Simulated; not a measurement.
Coupled-cluster diagnostics for the cluster TaSe2.

Geometry of the doublet (PBE-D4/def2-TZVP):

Cartesian coordinates in Å:
```
Ta 0.1745 1.2149 0.7912
Se -1.2516 -0.4916 -0.3196
Se 1.0771 -0.7233 -0.4716
```

In the def2 sets Ta takes a core potential; there is no spin–orbit coupling. Correlated methods freeze 18 core orbitals; core or outer-core shells of Ta, Se are correlated, in sets that lack core-valence functions. In CCSD on the charge 0 doublet the largest single amplitude is 0.29, so its Hartree–Fock determinant may place the open shell otherwise than the density functionals do. No other spin state of charge 0 was run. The geometry of the doublet was relaxed on an unsound state (⟨S²⟩ 1.54, where a pure state has 0.75). Another isomer (quartet) lies 0.29 eV lower at PBE0-D4/def2-TZVP; other spin states weren't run for this one.

Question: Estimate the CCSD(T) correlation energy, the shares of MP2 and (T), T1 and the reference's ⟨S²⟩ for: charge 0, doublet, own geometry in def2-TZVP; and the rough time on 4 threads of Arm Neoverse V1 on a shared host.

Answer: 
```tsv
state	basis	correlation (eV)	MP2 share (%)	(T) share (%)	T1	⟨S²⟩ (pure)	wall time	remarks
charge 0, doublet, own geometry	def2-TZVP	-23.080	95.0	5.0	0.045	1.75 (0.75)	59 s	flagged by the program, spin-contaminated (⟨S²⟩ 1.75)
```
Customary marks for T1 are 0.02 (closed shells), 0.045 (open shells) and about 0.05 (3d metals). T1 exceeds 0.02 in 1 of 1 rows and 0.045 in 1; the higher it lies, the less the single-reference result can be trusted.
